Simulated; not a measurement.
The numbers below are computed, except where a source is named.
Pu XLI, 54 electrons, occupied as [Kr] 4d10 4f8.

Level of theory: non-relativistic Kohn-Sham, LDA (Slater exchange, Perdew-Wang correlation), spin-unpolarised, spherical densities, point nucleus; relativity is left out, which matters for an element this heavy (a radial shooting solver on a logarithmic mesh with Libxc functionals).

Energy parts (eV):
part                       energy
total                  -710333.50
kinetic                 710192.99
electron-nucleus      -1599322.08
Hartree                 189070.13
exchange-correlation    -10274.54

Orbitals (lengths in bohr, moments of r in powers of bohr; <r^-3> diverges for s and p1/2; r(max) is where P^2 peaks):
\begin{tabular}{lrrrrrr}
orbital & occ. & eigenvalue (eV) & <r^-3> & r(max) & <1/r> & <r> \\ \hline
1s & 2 & -106515.4 & - & 0.01069 & 93.40 & 0.01609 \\
2s & 2 & -19809.40 & - & 0.05778 & 22.17 & 0.06727 \\
2p & 6 & -19234.07 & 30090 & 0.04468 & 22.23 & 0.05670 \\
3s & 2 & -6127.386 & - & 0.1556 & 8.790 & 0.1665 \\
3p & 6 & -5846.671 & 6913 & 0.1457 & 8.757 & 0.1577 \\
3d & 10 & -5322.443 & 1260 & 0.1134 & 8.703 & 0.1365 \\
4s & 2 & -2543.415 & - & 0.3314 & 4.175 & 0.3413 \\
4p & 6 & -2412.399 & 2002 & 0.3268 & 4.116 & 0.3383 \\
4d & 10 & -2170.402 & 344.7 & 0.3115 & 4.000 & 0.3287 \\
4f & 8 & -1845.372 & 94.22 & 0.2567 & 3.820 & 0.3035 \\
5s & 0 & -1381.298 & - & 0.6134 & 2.331 & 0.6045 \\
5p & 0 & -1319.841 & 768.7 & 0.6187 & 2.288 & 0.6100 \\
\end{tabular}

The highest occupied level is 4f at -1845.4 eV. Virial ratio -V/T = 2.00020. For comparison, the ionisation energy in NIST's Atomic Spectra Database is 1820 eV (theoretical). In exact Kohn-Sham theory the highest level is minus the ionisation energy; the functional's error, spin-orbit coupling or QED terms that a run lacks, the filling of open shells and the uncertainty of a tabulated value can all part the two.

Beside tabulated values, note that spin-unpolarised runs miss the spin-polarisation part of the exchange energy of open shells.

The run behind this took 0.09 s (wall time) on one thread (processor not recorded).
